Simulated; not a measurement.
All-electron atom: the titanium ion Ti2+ in [Ar] 3d1 4f1 (not the ground configuration). Calculated with a radial shooting solver on a logarithmic mesh with Libxc functionals: Dirac Kohn-Sham, PW91, spin-unpolarised, spherical densities, finite nucleus; open shells fill j = l - 1/2 first; Fermi nuclear charge, rms radius 3.5921 fm.

Unscreened Slater integrals over Kohn-Sham orbitals (hartree). Large and small components are both included. Empty in this configuration: 3d5/2.

integral             value
F0(4f5/2,4f5/2)    0.15583
F2(4f5/2,4f5/2)   0.086033
F4(4f5/2,4f5/2)   0.057237
F0(4f5/2,3d3/2)    0.19570
F2(4f5/2,3d3/2)   0.021896
G1(4f5/2,3d3/2)  0.0080486
G3(4f5/2,3d3/2)  0.0045827
F0(4f5/2,3p3/2)    0.19603
F2(4f5/2,3p3/2)   0.015566
G2(4f5/2,3p3/2)  0.0022363
G4(4f5/2,3p3/2)  0.0014375
F0(4f5/2,3p1/2)    0.19603
G2(4f5/2,3p1/2)  0.0021779
F0(4f5/2,3d5/2)    0.19570
F2(4f5/2,3d5/2)   0.021966
F4(4f5/2,3d5/2)  0.0070560
G1(4f5/2,3d5/2)  0.0080956
G3(4f5/2,3d5/2)  0.0046098
G5(4f5/2,3d5/2)  0.0031495
F0(3d3/2,3d3/2)    0.72469
F2(3d3/2,3d3/2)    0.34179
F0(3d3/2,3p3/2)    0.78091
F2(3d3/2,3p3/2)    0.37434
G1(3d3/2,3p3/2)    0.46620
G3(3d3/2,3p3/2)    0.28301
F0(3d3/2,3p1/2)    0.78333
G1(3d3/2,3p1/2)    0.46776
F0(3d3/2,3d5/2)    0.72398
F2(3d3/2,3d5/2)    0.34150
G2(3d3/2,3d5/2)    0.34134
G4(3d3/2,3d5/2)    0.21373
F0(3p3/2,3p3/2)    0.85258
F2(3p3/2,3p3/2)    0.42943
F0(3p3/2,3p1/2)    0.85552
G2(3p3/2,3p1/2)    0.43068
F0(3p3/2,3d5/2)    0.78007
F2(3p3/2,3d5/2)    0.37394
G1(3p3/2,3d5/2)    0.46583
G3(3p3/2,3d5/2)    0.28277
F0(3p1/2,3p1/2)    0.85851
F0(3p1/2,3d5/2)    0.78248
G3(3p1/2,3d5/2)    0.28338
F0(3d5/2,3d5/2)    0.72328
F2(3d5/2,3d5/2)    0.34121
F4(3d5/2,3d5/2)    0.21365

Time and hardware: the calculation behind this took 0.08 s on one thread of Arm Neoverse V2. The host was shared, so the time is rough.
